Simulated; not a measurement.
Results of a calculation; reference values are marked as such.
All-electron atom: Yb II in [Xe] 4f14 6s0.75 5d0.25 (fractional occupations, a model configuration).

Code: a radial shooting solver on a logarithmic mesh with Libxc functionals. Model: scalar-relativistic Kohn-Sham, AM05, spin-polarised, spherical densities, finite nucleus; open shells are filled with parallel spins first (spin-orbit coupling, left out, can overturn this in heavy ions); Fermi nuclear charge, rms radius 5.3108 fm.

Energy parts (Ry):
total: -28099.1822
kinetic: 30607.2841
electron-nucleus: -69146.9446
Hartree: 11009.1727
exchange-correlation: -568.6945

Orbitals (lengths in bohr, moments of r in powers of bohr; <r^-3> diverges for s and p1/2; r(max) is where P^2 peaks):
1s up: occ. 1; eigenvalue (Ry) -4496.870; r(max) 0.01238
1s down: occ. 1; eigenvalue (Ry) -4496.869; r(max) 0.01238
2s up: occ. 1; eigenvalue (Ry) -762.3994; r(max) 0.07063
2s down: occ. 1; eigenvalue (Ry) -762.3988; r(max) 0.07063
2p up: occ. 3; eigenvalue (Ry) -672.2999; <r^-3> 15960; r(max) 0.05757
2p down: occ. 3; eigenvalue (Ry) -672.2993; <r^-3> 15960; r(max) 0.05757
3s down: occ. 1; eigenvalue (Ry) -172.1639; r(max) 0.1996
3s up: occ. 1; eigenvalue (Ry) -172.1634; r(max) 0.1996
3p down: occ. 3; eigenvalue (Ry) -144.9960; <r^-3> 3480; r(max) 0.1967
3p up: occ. 3; eigenvalue (Ry) -144.9956; <r^-3> 3480; r(max) 0.1967
3d down: occ. 5; eigenvalue (Ry) -111.8503; <r^-3> 457.8; r(max) 0.1602
3d up: occ. 5; eigenvalue (Ry) -111.8501; <r^-3> 457.8; r(max) 0.1602
4s down: occ. 1; eigenvalue (Ry) -34.19738; r(max) 0.4552
4s up: occ. 1; eigenvalue (Ry) -34.19650; r(max) 0.4552
4p down: occ. 3; eigenvalue (Ry) -25.27445; <r^-3> 791.6; r(max) 0.4764
4p up: occ. 3; eigenvalue (Ry) -25.27369; <r^-3> 791.5; r(max) 0.4764
4d down: occ. 5; eigenvalue (Ry) -13.52340; <r^-3> 87.58; r(max) 0.4910
4d up: occ. 5; eigenvalue (Ry) -13.52294; <r^-3> 87.57; r(max) 0.4910
5s up: occ. 1; eigenvalue (Ry) -4.51031; r(max) 1.071
5s down: occ. 1; eigenvalue (Ry) -4.50417; r(max) 1.070
5p up: occ. 3; eigenvalue (Ry) -2.49300; <r^-3> 94.94; r(max) 1.234
5p down: occ. 3; eigenvalue (Ry) -2.48031; <r^-3> 95.77; r(max) 1.232
6s up: occ. 0.75; eigenvalue (Ry) -0.69440; r(max) 3.081
4f up: occ. 7; eigenvalue (Ry) -0.69196; <r^-3> 12.29; r(max) 0.4828
4f down: occ. 7; eigenvalue (Ry) -0.68932; <r^-3> 12.34; r(max) 0.4827
6s down: occ. 0; eigenvalue (Ry) -0.62911; r(max) 3.078
5d up: occ. 0.25; eigenvalue (Ry) -0.47693; <r^-3> 2.695; r(max) 2.000
5d down: occ. 0; eigenvalue (Ry) -0.42739; <r^-3> 2.858; r(max) 1.935
6p up: occ. 0; eigenvalue (Ry) -0.41468; <r^-3> 7.640; r(max) 4.001

The highest occupied level is 5d up at -6.489 eV. The configuration is held as typed, so some empty levels lie below it. The spin density at the nucleus is 35.10 e/bohr^3 (1s 0.12, 2s 0.01, 3s 0.10, 4s -0.04, 5s -1.13, 6s 36.03). The electron density at the nucleus is 1.082e+06 e/bohr^3 (large components only). Summed over all electrons, <r^2> = 49.70 bohr^2, which gives a Langevin (diamagnetic) susceptibility term of -39.4 x 10^-6 cm^3/mol.

Cost: the calculation behind this needed 0.46 s of wall time on one thread (processor not recorded).
